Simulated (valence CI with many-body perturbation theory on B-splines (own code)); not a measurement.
No21+: electric-dipole lines

Calculated by relativistic CI+MBPT: three valence electrons over a frozen Dirac-Fock core [Xe] 4f14 5d10, radial functions for each j: 7 s, 7 p, 7 d, 7 f, 4 g, 2 h, with the one-electron correlation potential Σ1 (screened to all orders), the two-electron term Σ2, the three-electron term Σ3, Breit, model QED; selected single and double excitations, second order for the rest, scaled by the run's own slope (own B-spline code, finite nucleus).

No measured levels were compared; by estimate terms of the open shell hold to a few per cent of their energy, and close levels can change places; configurations with another count of f electrons can be misplaced by thousands of cm⁻¹. Excitations out of the core, of the other parity, are not computed and may begin above about 123 eV (a cautious bound); beyond it only levels of the ground parity were kept, without lifetimes.

Lines 51 to 100 of 494 in falling wavelength, among levels below 122.66 eV, chosen from the strongest by gf and those to the six lowest levels. Wavelengths and rates use the calculated energies, so an error of 3000 cm⁻¹ moves a line at 34.70 nm by 1 % and its rate by three times that or more. Electric multipoles are in the length gauge, E1 and E2 with the static RPA response of the core. Weak lines are less certain than strong ones. Lines between different terms over intervals too small for the method are left out, as are lines whose strength nearly cancels. The highest levels of a list are the least certain.

Levels are named by their leading jj configuration (3d3/2^4 stands for four electrons in 3d with j = 3/2), which in mixed levels can hold well under half, so a name can repeat and another be missing. Letters in brackets count levels of one name in rising energy.

```
λ vac (nm)                           Upper                        Lower   A (s⁻¹)  log gf  Branch %
     34.70   (5f5/2 5f7/2 6p1/2) J=9/2 [b]   (5f5/2 5f7/2 6s) J=7/2 [b]  2.44e+09   -0.36      22.9
     34.67           (5f7/2^2 6p1/2) J=9/2           (5f7/2^2 6s) J=7/2  5.35e+09   -0.02      50.6
     34.56           (5f5/2^2 6p1/2) J=5/2           (5f5/2^2 6s) J=3/2  5.60e+09   -0.22      57.2
     34.47   (5f5/2 5f7/2 6p1/2) J=7/2 [a]   (5f5/2 5f7/2 6s) J=7/2 [a]  3.57e+09   -0.29      35.4
     34.47          (5f7/2^2 6p1/2) J=13/2          (5f7/2^2 6s) J=11/2  5.35e+09    0.13      50.6
     34.40           (5f5/2^2 6p1/2) J=1/2           (5f5/2^2 6s) J=1/2  9.46e+09   -0.47      92.4
     34.37   (5f5/2 5f7/2 6p1/2) J=7/2 [a]   (5f5/2 5f7/2 6s) J=9/2 [a]  1.64e+09   -0.63      16.3
     34.36  (5f5/2 5f7/2 6p1/2) J=11/2 [a]  (5f5/2 5f7/2 6s) J=11/2 [a]  4.29e+09   -0.04      42.7
     34.31   (5f5/2 5f7/2 6p1/2) J=9/2 [a]  (5f5/2 5f7/2 6s) J=11/2 [a]  4.60e+09   -0.09      45.2
     34.30   (5f5/2 5f7/2 6p1/2) J=9/2 [b]   (5f5/2 5f7/2 6s) J=9/2 [b]  3.38e+09   -0.22      31.7
     34.26          (5f7/2^2 6p1/2) J=11/2          (5f7/2^2 6s) J=13/2  6.88e+09    0.16      64.6
     34.26       (5f5/2 5f7/2 6p1/2) J=1/2   (5f5/2 5f7/2 6s) J=3/2 [a]  3.42e+09   -0.92      34.2
     34.25   (5f5/2 5f7/2 6p1/2) J=7/2 [b]   (5f5/2 5f7/2 6s) J=7/2 [b]  2.87e+09   -0.39      26.5
     34.14                 (5f7/2^3) J=7/2           (5f5/2^2 6s) J=7/2  1.21e+08   -1.77      30.3
     34.14   (5f7/2 6p1/2 6p3/2) J=5/2 [a]   (5f7/2 6s 6p3/2) J=5/2 [a]  1.79e+09   -0.73       1.8
     34.14           (5f7/2^2 6p1/2) J=7/2           (5f7/2^2 6s) J=9/2  7.89e+09    0.04      74.0
     34.13           (5f5/2^2 6p1/2) J=3/2           (5f5/2^2 6s) J=5/2  7.74e+09   -0.27      74.8
     34.12           (5f7/2^2 6p1/2) J=1/2           (5f7/2^2 6s) J=1/2  1.05e+10   -0.44      96.6
     34.10              (6s 6p1/2^2) J=1/2           (6s^2 6p1/2) J=1/2  8.10e+09   -0.55     100.0
     34.08   (5f5/2 5f7/2 6p1/2) J=7/2 [b]   (5f5/2 5f7/2 6s) J=5/2 [a]  2.26e+09   -0.50      20.8
     34.05   (5f5/2 5f7/2 6p1/2) J=5/2 [a]   (5f5/2 5f7/2 6s) J=7/2 [a]  5.08e+09   -0.28      50.0
     34.01           (5f7/2^2 6p1/2) J=3/2           (5f7/2^2 6s) J=5/2  8.92e+09   -0.21      83.1
     34.00      (5f7/2 6s 6p1/2) J=7/2 [a]           (5f5/2 6s^2) J=5/2  1.86e+08   -1.59      32.2
     34.00      (5f5/2 5f7/2 6p1/2) J=13/2      (5f5/2 5f7/2 6s) J=13/2  4.49e+09    0.04      44.6
     33.99   (5f5/2 5f7/2 6p1/2) J=5/2 [b]   (5f5/2 5f7/2 6s) J=5/2 [b]  4.25e+09   -0.35      39.8
     33.96   (5f5/2 6p1/2 6p3/2) J=5/2 [a]   (5f5/2 6s 6p3/2) J=3/2 [a]  1.27e+09   -0.88       1.1
     33.96   (5f5/2 5f7/2 6p1/2) J=5/2 [b]   (5f5/2 5f7/2 6s) J=3/2 [a]  3.18e+09   -0.48      29.7
     33.95           (5f5/2^2 6p1/2) J=7/2           (5f5/2^2 6s) J=9/2  6.65e+09   -0.04      64.4
     33.86   (5f5/2 5f7/2 6p1/2) J=7/2 [b]   (5f5/2 5f7/2 6s) J=9/2 [b]  1.88e+09   -0.59      17.3
     33.77          (5f7/2^2 6p1/2) J=13/2          (5f7/2^2 6s) J=13/2  4.47e+09    0.03      42.3
     33.69           (5f7/2^2 6p1/2) J=5/2           (5f7/2^2 6s) J=5/2  4.72e+09   -0.32      44.5
     33.65   (5f5/2 5f7/2 6p1/2) J=3/2 [b]   (5f5/2 5f7/2 6s) J=3/2 [b]  4.03e+09   -0.56      36.9
     33.60  (5f5/2 5f7/2 6p1/2) J=11/2 [b]      (5f5/2 5f7/2 6s) J=13/2  7.43e+09    0.18      69.0
     33.55   (5f5/2 6p1/2 6p3/2) J=3/2 [a]       (5f5/2 6s 6p3/2) J=1/2  2.06e+09   -0.86       1.7
     33.49           (5f7/2^2 6p1/2) J=9/2           (5f7/2^2 6s) J=9/2  4.39e+09   -0.13      41.5
     33.49           (5f5/2^2 6p1/2) J=3/2           (5f5/2^2 6s) J=3/2  2.00e+09   -0.87      19.3
     33.47   (5f7/2 6p1/2 6p3/2) J=7/2 [b]   (5f7/2 6s 6p3/2) J=5/2 [a]  2.34e+09   -0.50       3.0
     33.44   (5f5/2 5f7/2 6p1/2) J=9/2 [b]   (5f5/2 5f7/2 6s) J=7/2 [a]  1.48e+09   -0.61      13.9
     33.34   (5f5/2 6p1/2 6p3/2) J=7/2 [a]   (5f5/2 6s 6p3/2) J=5/2 [a]  2.57e+09   -0.47       2.8
     33.30   (5f5/2 6p1/2 6p3/2) J=5/2 [a]   (5f5/2 6s 6p3/2) J=5/2 [a]  3.85e+09   -0.42       3.3
     33.28       (5f7/2 6p1/2 6p3/2) J=3/2       (5f7/2 6s 6p3/2) J=3/2  1.99e+09   -0.88       2.5
     33.16   (5f5/2 6p1/2 6p3/2) J=7/2 [a]   (5f5/2 6s 6p3/2) J=7/2 [a]  4.74e+09   -0.20       5.1
     33.15   (5f7/2 6p1/2 6p3/2) J=5/2 [b]       (5f7/2 6s 6p3/2) J=3/2  3.74e+09   -0.43       3.9
     33.13           (5f5/2^2 6p1/2) J=7/2           (5f5/2^2 6s) J=7/2  3.32e+09   -0.36      32.1
     33.12   (5f5/2 6p1/2 6p3/2) J=5/2 [a]   (5f5/2 6s 6p3/2) J=7/2 [a]  4.24e+09   -0.38       3.6
     33.04   (5f7/2 6p1/2 6p3/2) J=7/2 [a]   (5f7/2 6s 6p3/2) J=9/2 [a]  5.76e+09   -0.12       5.0
     33.02   (5f7/2 6p1/2 6p3/2) J=9/2 [a]   (5f7/2 6s 6p3/2) J=9/2 [a]  1.31e+09   -0.67       1.1
     33.00   (5f5/2 6p1/2 6p3/2) J=3/2 [a]   (5f5/2 6s 6p3/2) J=3/2 [a]  3.66e+09   -0.62       3.0
     32.99           (5f5/2 6p1/2^2) J=5/2   (5f5/2 6s 6p1/2) J=5/2 [b]  7.99e+09   -0.11      30.9
     32.94   (5f5/2 5f7/2 6p1/2) J=9/2 [b]  (5f5/2 5f7/2 6s) J=11/2 [a]  2.60e+09   -0.37      24.4
```

Timing: the run behind this took 2.7 min of wall time on one thread of Intel Xeon at 2.3 GHz. The host was shared, so the time is rough.
